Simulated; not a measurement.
Input (RI-MP2/def2-QZVPPD):
A basis named .json is the Basis Set Exchange file of that set.

Input:
```yaml
crystal:
  periodic: [false, false, false]
  atoms:
    - {symbol: Ga, position_ang: [0.84161737, 0.39348325, 0.27558982]}
    - {symbol: I, position_ang: [-0.57027994, 1.57854338, -1.50881812]}
    - {symbol: I, position_ang: [0.07801318, -1.80869395, 1.34762407]}
basis:
  gaussian:
    orbitals: def2-QZVPPD.json
    fitting: {mean_field: def2-universal-jkfit, correlation: def2-QZVPPD-RIFIT.json}
magnetization: {spin_polarized: true, initial_magnetization: 1}
correlation: {method: mp2, electrons: outside_noble_gas}
```

Output:

```
Functional definition: HF
integrals: 0.55 GiB planned
702 factors; integrals over basis functions are off by at most 1.0e0 eV
898 factors; integrals over basis functions are off by at most 6.1e0 eV
mean field: 1.54 GiB planned
mean field evaluation 1: about -68482.1943 eV, gradient 9.5e0 eV
mean field evaluation 2: about -68482.9708 eV, gradient 7.8e0 eV
mean field evaluation 4: about -68483.2936 eV, gradient 1.2e0 eV
mean field evaluation 8: about -68483.3397 eV, gradient 2.6e-6 eV
mean field -68483.33971430 eV, -2516.7163148255 hartree, gradient 2.6e-6 eV, S^2 0.769798; 0 other end points of the search recorded, 0 dependent functions left out
32 core orbitals not correlated
reference -68483.33971430 eV, -2516.7163148255 hartree; 9, 8 occupied and 236, 237 virtual orbitals, 898 factors
second order -9.84017888 eV of doubles, -0.00000000 eV of singles
Total energy: -68493.17989317 eV, -2517.0779347292 hartree
```

It need not be the lowest isomer of its formula.
